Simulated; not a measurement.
All-electron atom: the polonium ion Po+ in [Hg] 6p3. All-electron calculation, Dirac Kohn-Sham, SOGGA, spin-unpolarised, spherical densities, finite nucleus; open shells fill j = l - 1/2 first; Fermi nuclear charge, rms radius 5.5628 fm. Program: a radial shooting solver on a logarithmic mesh with Libxc functionals.

Spin-orbit splittings of the eigenvalues, e(l+1/2) - e(l-1/2), with zeta = 2 splitting/(2l+1) and mean radii in bohr:

\begin{tabular}{lrrrrr}
shell & occ. & splitting (eV) & zeta (eV) & <r> j=l-1/2 & <r> j=l+1/2 \\ \hline
2p & 6 & 2455 & 1637 & 0.05292 & 0.06209 \\
3p & 6 & 551.5 & 367.6 & 0.1587 & 0.1754 \\
3d & 10 & 116.5 & 46.60 & 0.1521 & 0.1572 \\
4p & 6 & 136.9 & 91.27 & 0.3705 & 0.4054 \\
4d & 10 & 25.55 & 10.22 & 0.4080 & 0.4190 \\
4f & 14 & 5.978 & 1.708 & 0.4262 & 0.4322 \\
5p & 6 & 27.20 & 18.13 & 0.8593 & 0.9472 \\
5d & 10 & 3.448 & 1.379 & 1.153 & 1.193 \\
6p & 3 & 2.774 & 1.849 & 2.420 & 2.732 \\
\end{tabular}

Time and hardware: the run behind this needed 0.27 s of wall time on one thread (processor not recorded).
